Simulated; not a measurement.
Ru IV, configuration [Kr] 4d3 5d2 (not the ground configuration).

Method: scalar-relativistic Kohn-Sham, LDA (Slater exchange, Perdew-Wang correlation), spin-polarised, spherical densities, finite nucleus; open shells are filled with parallel spins first (spin-orbit coupling, left out, can overturn this in heavy ions); Fermi nuclear charge, rms radius 4.4809 fm; computed with a radial shooting solver on a logarithmic mesh with Libxc functionals.

Energy parts (Ry):
part                        energy
total                  -9044.27045
kinetic                 9350.27892
electron-nucleus      -21674.32167
Hartree                 3533.89714
exchange-correlation    -254.12484

Orbitals (lengths in bohr, moments of r in powers of bohr):
orbital,occ.,eigenvalue (Ry),<1/r>,<r^2>
1s up,1,-1614.097,45.82,0.001513
1s down,1,-1614.097,45.82,0.001513
2s up,1,-235.5512,10.36,0.02507
2s down,1,-235.5052,10.36,0.02506
2p up,3,-211.5249,10.05,0.01971
2p down,3,-211.4887,10.05,0.01971
3s up,1,-44.66011,3.590,0.1863
3s down,1,-44.62734,3.591,0.1861
3p up,3,-36.76756,3.421,0.1893
3p down,3,-36.73184,3.422,0.1891
3d up,5,-24.03534,3.196,0.1767
3d down,5,-23.98773,3.197,0.1764
4s up,1,-9.40813,1.377,1.123
4s down,1,-9.21150,1.381,1.119
4p up,3,-7.14060,1.247,1.337
4p down,3,-6.93706,1.250,1.333
4d up,3,-3.81747,0.9869,2.067
4d down,0,-3.60879,0.9876,2.072
5s up,0,-2.73571,0.5655,6.078
5s down,0,-2.55103,0.5639,6.120
5p up,0,-2.15186,0.4929,7.900
5p down,0,-1.97149,0.4893,8.058
5d up,2,-1.35886,0.3776,13.54
5d down,0,-1.20285,0.3617,14.79

The highest occupied level is 5d up at -18.488 eV. The configuration is held as typed, so some empty levels lie below it. Summed over all electrons, <r^2> = 46.98 bohr^2, which gives a Langevin (diamagnetic) susceptibility term of -37.2 x 10^-6 cm^3/mol. The electron density at the nucleus is 1.12e+05 e/bohr^3 (large components only). Spin moment in Bohr magnetons: 5.

Cost: the run behind this took 0.18 s of wall time on one thread (processor not recorded).
